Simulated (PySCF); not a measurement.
**Removing the step error of a finite difference**

System: H7Ge3, charge +1, singlet, at a GFN2-xTB geometry (a state made from the parent by changing its charge), atoms displaced at random by about 0.03 Å a coordinate. Level: HF/STO-3G, gradient (PySCF). Sums are taken with unrounded values, so a last digit can differ.

Central differences of the energy along y of atom 6 gave a gradient component of 0.011765 Eh/bohr at step 0.05 and 0.011922 Eh/bohr at step 0.2 (atomic units).

Problem. Extrapolate to zero step.

Solution. The leading error of a symmetric difference goes as h², so A(h) = A0 + c h². Then c = (0.011922 - (0.011765))/(0.2² - 0.05²) = 0.00417 (atomic units) and A0 = 0.011765 - c × 0.05² = 0.011755 Eh/bohr. The analytic value from the same program and level is 0.011755 Eh/bohr: the smaller step missed it by 0.000011, the extrapolation by 0.000000.
